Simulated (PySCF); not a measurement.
Intended: C3H9In, charge -1, doublet, geometry from GFN2-xTB (such geometries of metal compounds can be far from the true shape) (a state made from the parent by changing its charge; the spin is typed, not shown lowest) (all electrons, no relativity) (a gas-phase anion, which may not be bound at this level), CASSCF(7,9)/STO-3G (PySCF).

PySCF was given this input:
```python
from pyscf import gto, scf, mcscf
import numpy

mol = gto.M(
    atom='''
In    0.24379966   -0.15635649   -0.25331884
C    -1.77895427   -1.33023259    0.06897927
H    -2.38389583   -1.41212905   -0.83985142
H    -2.36345141   -0.76614264    0.80224717
H    -1.64296660   -2.34169681    0.46515739
C    -0.50521862    2.02323448   -0.76210549
H     0.29896422    2.76487075   -0.80588330
H    -1.18537981    2.32351207    0.04089492
H    -1.06093947    2.08543856   -1.70338163
C     1.08317222    0.07702506    1.94168616
H     1.94630636    0.74730877    2.00735554
H     1.36844812   -0.87208557    2.40691470
H     0.28273490    0.51223054    2.54781001
''',
    basis='sto-3g',
    charge=-1,
    spin=1,
    verbose=4,
)

mf = scf.ROHF(mol)
mf.kernel()
mc = mcscf.CASSCF(mf, 52, 7)
mc.fix_spin_(ss=0.75)
mc.kernel()
occ = numpy.linalg.eigvalsh(mc.fcisolver.make_rdm1(mc.ci, mc.ncas, mc.nelecas))[::-1]
ss = mc.fcisolver.spin_square(mc.ci, mc.ncas, mc.nelecas)[0]
print('natural occupations', occ.round(4), ' <S^2>', round(ss, 4))
```

The log (banner, timings and long lists left out):

```
basis = sto-3g
ecp = {}

******** <class 'pyscf.scf.rohf.ROHF'> ********
method = ROHF
initial guess = minao
damping factor = 0
level_shift factor = 0
DIIS = <class 'pyscf.scf.diis.CDIIS'>
diis_start_cycle = 1
diis_space = 8
diis_damp = 0
SCF conv_tol = 1e-09
SCF conv_tol_grad = None
SCF max_cycles = 50
direct_scf = True
direct_scf_tol = 1e-13
num. doubly occ = 38  num. singly occ = 1
Set gradient conv threshold to 3.16228e-05
init E= -5784.4081164863
  HOMO = -0.321032647855105  LUMO = -0.0233319244176374  gap/eV = 8.10085
cycle= 1 E= -5799.97492763442  delta_E= -15.6  |g|= 0.569  |ddm|= 2.85
  HOMO = 0.368249408376213  LUMO = 0.75037153305728  gap/eV = 10.39807
cycle= 2 E= -5800.16420317138  delta_E= -0.189  |g|= 0.0959  |ddm|= 0.835
  HOMO = 0.2593527664412  LUMO = 0.666962877451554  gap/eV = 11.09164
cycle= 3 E= -5800.17161776994  delta_E= -0.00741  |g|= 0.0144  |ddm|= 0.203
  HOMO = 0.253540385767892  LUMO = 0.664273450169953  gap/eV = 11.17662
cycle= 4 E= -5800.17175306935  delta_E= -0.000135  |g|= 0.00136  |ddm|= 0.0278
  HOMO = 0.253664624289518  LUMO = 0.664075096574492  gap/eV = 11.16784
cycle= 5 E= -5800.1717549015  delta_E= -1.83e-06  |g|= 0.000392  |ddm|= 0.0035
  HOMO = 0.253604136622612  LUMO = 0.664073513603175  gap/eV = 11.16944
cycle= 6 E= -5800.17175503132  delta_E= -1.3e-07  |g|= 8.87e-05  |ddm|= 0.0009
  HOMO = 0.253621926051879  LUMO = 0.664079858147323  gap/eV = 11.16913
cycle= 7 E= -5800.1717550399  delta_E= -8.58e-09  |g|= 1.56e-05  |ddm|= 0.000244
  HOMO = 0.253618238556306  LUMO = 0.664080311801106  gap/eV = 11.16924
cycle= 8 E= -5800.17175504029  delta_E= -3.93e-10  |g|= 2.91e-06  |ddm|= 5.64e-05
  HOMO = 0.253618048778199  LUMO = 0.664080142275564  gap/eV = 11.16924
Extra cycle  E= -5800.17175504032  delta_E= -2.36e-11  |g|= 1.14e-06  |ddm|= 7.68e-06
converged SCF energy = -5800.17175504032
Traceback (most recent call last):
  File "input.py", line 30, in <module>
  File "site-packages/pyscf/mcscf/mc1step.py", line 870, in kernel
  File "site-packages/pyscf/mcscf/casci.py", line 878, in check_sanity
AssertionError
```

**Question.** What went wrong, and how is it mended?

**Answer.** The active space reaches past the basis. The run stops with an error: `AssertionError`. Mend: 9 orbitals.
```diff
 mf.kernel()
-mc = mcscf.CASSCF(mf, 52, 7)
+mc = mcscf.CASSCF(mf, 9, 7)
 mc.fix_spin_(ss=0.75)
```
The mended run converges to -5800.21243 Eh.
